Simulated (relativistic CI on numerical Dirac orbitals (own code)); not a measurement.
Calculated levels, Mc LXXXIX

Calculated at this level of theory: Dirac-Coulomb-Breit CI, orbitals from a KLI potential per configuration, model QED, unscaled Slater integrals (own radial code, finite nucleus).

CI space (outside the closed core [Ne]): 3s²3p⁶3d⁹, 3s²3p⁵3d¹⁰, 3s3p⁶3d¹⁰, 3s²3p⁶3d⁸4s, 3s²3p⁶3d⁸4p, 3s²3p⁶3d⁸4d, 3s²3p⁴3d¹⁰4s, 3s²3p⁵3d⁹4s, 3s²3p⁶3d⁷4s², 3s²3p⁶3d⁸4f, 3s²3p⁴3d¹⁰4p, 3s²3p⁶3d⁷4s4p, 3s²3p⁵3d⁹4p, 3s²3p⁴3d¹⁰4d, 3s²3p⁶3d⁷4s4d, 3s²3p⁶3d⁸5s, 3s²3p⁶3d⁷4p², 3s²3p⁵3d⁸4s², 3s²3p⁵3d⁹4d, 3s3p⁵3d¹⁰4s, 3s²3p⁶3d⁸5p, 3s²3p⁵3d⁹4f, 3s²3p⁶3d⁷4p4d, 3s²3p⁵3d⁸4s4p, 3s²3p⁶3d⁸5d, 3s3p⁶3d⁹4s, 3s3p⁵3d¹⁰4p, 3s²3p⁶3d⁸5f, 3s²3p⁶3d⁸5g, 3s²3p⁶3d⁷4d², 3s²3p⁵3d⁸4s4d, 3s²3p⁵3d⁸4p², 3s²3p⁴3d⁹4s², 3s3p⁵3d¹⁰4d, 3s²3p⁶3d⁸6s, 3s3p⁶3d⁹4p. Levels of other configurations are missing.

The lowest level is 3s²3p⁶3d⁹ ²D5/2, with 100 % of that term; Hund's rules for 3s²3p⁶3d⁹ give ²D with J = 5/2, in agreement.

```
No.  Configuration  Term    J   E (Ry)    %  Next component (%)         jj configuration (%)
  1      3s²3p⁶3d⁹    ²D  5/2    0.000  100                                    3d5/2^5 (100)
  2      3s²3p⁶3d⁹    ²D  3/2   39.629  100                            3d3/2^3 3d5/2^6 (100)
  3     3s²3p⁵3d¹⁰   ²P°  3/2   91.353  100                                    3p3/2^3 (100)
  4    3s²3p⁶3d⁸4s    ⁴F  9/2  306.165   82               18 ²G             3d5/2^4 4s (100)
  5    3s²3p⁶3d⁸4s    ²F  7/2  306.644   61               21 ⁴F             3d5/2^4 4s (100)
  6    3s²3p⁶3d⁸4s    ²D  5/2  307.545   48               45 ⁴P             3d5/2^4 4s (100)
  7    3s²3p⁶3d⁸4s    ²D  3/2  307.804   49               36 ²P             3d5/2^4 4s (100)
  8    3s²3p⁶3d⁸4s    ²S  1/2  310.535   57               29 ⁴P             3d5/2^4 4s (100)
  9    3s²3p⁶3d⁸4p   ⁴D°  7/2  321.374   44              26 ²F°          3d5/2^4 4p1/2 (100)
 10    3s²3p⁶3d⁸4p   ²G°  9/2  321.521   41              25 ⁴G°          3d5/2^4 4p1/2 (100)
 11    3s²3p⁶3d⁸4p   ²P°  3/2  322.679   30              29 ²D°          3d5/2^4 4p1/2 (100)
 12    3s²3p⁶3d⁸4p   ²F°  5/2  322.759   39              30 ²D°          3d5/2^4 4p1/2 (100)
 13    3s²3p⁶3d⁸4p   ²P°  1/2  325.600   66              23 ⁴D°           3d5/2^4 4p1/2 (99)
 14     3s²3p⁵3d¹⁰   ²P°  1/2  327.815   99                               3p1/2 3p3/2^4 (99)
 15    3s²3p⁶3d⁸4s    ⁴F  7/2  345.855   77               23 ²F     3d3/2^3 3d5/2^5 4s (100)
 16    3s²3p⁶3d⁸4s    ⁴F  5/2  346.016   63               36 ²F     3d3/2^3 3d5/2^5 4s (100)
 17    3s²3p⁶3d⁸4s    ⁴P  5/2  347.163   49               23 ²F     3d3/2^3 3d5/2^5 4s (100)
 18    3s²3p⁶3d⁸4s    ⁴P  3/2  347.311   28               27 ²P     3d3/2^3 3d5/2^5 4s (100)
 19    3s²3p⁶3d⁸4s    ²G  9/2  347.554   82               18 ⁴F     3d3/2^3 3d5/2^5 4s (100)
 20    3s²3p⁶3d⁸4s    ²G  7/2  347.721   81               16 ²F     3d3/2^3 3d5/2^5 4s (100)
 21    3s²3p⁶3d⁸4s    ⁴P  3/2  348.008   64               33 ²P     3d3/2^3 3d5/2^5 4s (100)
 22    3s²3p⁶3d⁸4s    ²P  1/2  348.319   67               33 ⁴P     3d3/2^3 3d5/2^5 4s (100)
 23    3s²3p⁶3d⁸4p   ⁴G°  7/2  360.981   54              19 ²G°  3d3/2^3 3d5/2^5 4p1/2 (100)
 24    3s²3p⁶3d⁸4p   ⁴F°  5/2  361.163   38              27 ⁴D°  3d3/2^3 3d5/2^5 4p1/2 (100)
 25    3s²3p⁶3d⁸4p   ²D°  3/2  362.289   26              23 ⁴D°  3d3/2^3 3d5/2^5 4p1/2 (100)
 26    3s²3p⁶3d⁸4p   ²D°  5/2  362.492   29              26 ²F°  3d3/2^3 3d5/2^5 4p1/2 (100)
 27    3s²3p⁶3d⁸4p   ²H°  9/2  362.607   60              29 ²G°  3d3/2^3 3d5/2^5 4p1/2 (100)
 28    3s²3p⁶3d⁸4p   ⁴P°  1/2  362.960   51              28 ⁴D°  3d3/2^3 3d5/2^5 4p1/2 (100)
 29    3s²3p⁶3d⁸4p   ²F°  7/2  363.071   53              33 ²G°  3d3/2^3 3d5/2^5 4p1/2 (100)
 30      3s3p⁶3d¹⁰    ²S  1/2  363.153  100                                         3s (100)
 31    3s²3p⁶3d⁸4p   ⁴D°  3/2  363.504   42              32 ²P°  3d3/2^3 3d5/2^5 4p1/2 (100)
 32    3s²3p⁶3d⁸4s    ⁴F  3/2  386.328   65               29 ²D     3d3/2^2 3d5/2^6 4s (100)
 33    3s²3p⁶3d⁸4s    ²F  5/2  386.507   37               29 ²D     3d3/2^2 3d5/2^6 4s (100)
 34    3s²3p⁶3d⁸4s    ²S  1/2  389.760   42               38 ⁴P     3d3/2^2 3d5/2^6 4s (100)
 35    3s²3p⁵3d⁹4s   ⁴F°  9/2  394.853   99                          3p3/2^3 3d5/2^5 4s (99)
 36    3s²3p⁵3d⁹4s   ²F°  7/2  395.694   74              26 ⁴F°     3p3/2^3 3d5/2^5 4s (100)
 37    3s²3p⁵3d⁹4s   ²D°  5/2  396.381   48              40 ⁴P°      3p3/2^3 3d5/2^5 4s (99)
 38    3s²3p⁵3d⁹4s   ²D°  3/2  396.791   52              33 ²P°      3p3/2^3 3d5/2^5 4s (99)
 39    3s²3p⁵3d⁹4s   ⁴D°  7/2  398.338   72              24 ²F°      3p3/2^3 3d5/2^5 4s (98)
 40    3s²3p⁵3d⁹4s   ²D°  5/2  398.707   56              24 ²F°      3p3/2^3 3d5/2^5 4s (96)
 41    3s²3p⁵3d⁹4s   ²P°  1/2  400.010   78              10 ⁴P°      3p3/2^3 3d5/2^5 4s (98)
 42    3s²3p⁵3d⁹4s   ²P°  3/2  400.105   63              26 ⁴P°      3p3/2^3 3d5/2^5 4s (98)
 43    3s²3p⁶3d⁸4p   ⁴G°  5/2  401.392   47              38 ²F°  3d3/2^2 3d5/2^6 4p1/2 (100)
 44    3s²3p⁶3d⁸4p   ²D°  3/2  402.175   43              30 ⁴F°  3d3/2^2 3d5/2^6 4p1/2 (100)
 45    3s²3p⁶3d⁸4p   ²P°  1/2  405.030   55              32 ⁴D°  3d3/2^2 3d5/2^6 4p1/2 (100)
```

Energies count from the lowest computed level; ° marks odd parity. Filled j subshells are mostly left out of the jj labels.

The mean weight of the leading LS term, summed over parents, in these 45 levels is 60 %, and that of the leading jj configuration (from the same eigenvectors) 100 %, so jj coupling describes them better and the LS labels are nominal.

At this charge energies of transitions that change n are usually good to better than 1 %, and those within a shell (Δn = 0) to a few per cent.

LS names give the leading component of a level, which can be under half, so a name can repeat, a term be missing and a line seem to break the LS rules.

The calculation behind this took 8.8 s of wall time on one thread (processor not recorded).
